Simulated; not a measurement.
`C=C[SiH](F)S[SiH2]Cl` + `CCO` → `C=COCC` + `F[SiH2]S[SiH2]Cl`  (substitution at a C–Si bond)

Program: an electronic-structure code. Geometries: PBE0-D4/def2-TZVP. ΔE: electronic, gas phase. CCSD(T)/CBS adds triple-zeta CCSD(T) − MP2 to the extrapolated MP2 energy (def2 sets, frozen cores). Functionals use def2-TZVPP. B3LYP here is the variant with VWN-RPA as its local correlation; programs differ in this. One conformer a species, not always the lowest.

```csv
level,ΔE (kJ/mol),difference from CCSD(T)/CBS
PBE-D4,44.7,-10.1
r2SCAN-D4,45.1,-9.7
PBE0-D4,48.8,-6.0
B3LYP-D4,48.7,-6.1
ωB97X-V,45.9,-8.9
ωB97M-V,50.4,-4.4
B2PLYP,44.9,-9.9
PBE,39.0,-15.8
r2SCAN,43.3,-11.5
PBE0,43.3,-11.5
B3LYP,39.6,-15.2
HF/def2-TZVPP,43.3,-11.5
MP2/def2-TZVPP,54.6,-0.2
SCS-MP2/def2-TZVPP,51.4,-3.4
CCSD/def2-TZVPP,51.7,-3.1
CCSD(T)/def2-TZVPP,51.7,-3.1
HF/def2-QZVPP,42.6,-12.2
MP2/def2-QZVPP,56.2,1.4
SCS-MP2/def2-QZVPP,53.1,-1.7
HF/CBS(def2),42.5,-12.3
MP2/CBS(def2),57.7,2.9
CCSD/CBS(def2),54.7,-0.1
CCSD(T)/CBS,54.8,0
```

Largest T1 diagnostic among the species: 0.012.

From PBE to PBE0 (25 % exact exchange), in def2-TZVPP and without D4, ΔE moves by +4.3 kJ/mol. In def2-TZVPP, CCSD(T) changes the Hartree–Fock value by +8.5 kJ/mol (the triples alone add +0.1 kJ/mol) and MP2 changes it by +11.4 kJ/mol.

CCSD(T)/CBS has its own doubt, a few kJ/mol and more with outer-core shells, so smaller differences from it don't rank the levels.

Wall times of runs on species here (9 to 13 atoms): PBE-D4/def2-TZVPP single point (4 runs), 2.1 to 6 s each on 2 to 4 threads, plus one NVIDIA H100 GPU for one of the runs; PBE0-D4/def2-TZVP vibrational analysis (2 runs), 63 s to 2.7 min each on 2 to 4 threads. They ran on AMD EPYC 7R13 or Arm Neoverse V1 (where recorded). Some hosts and some GPUs were shared, and the program was a development build.
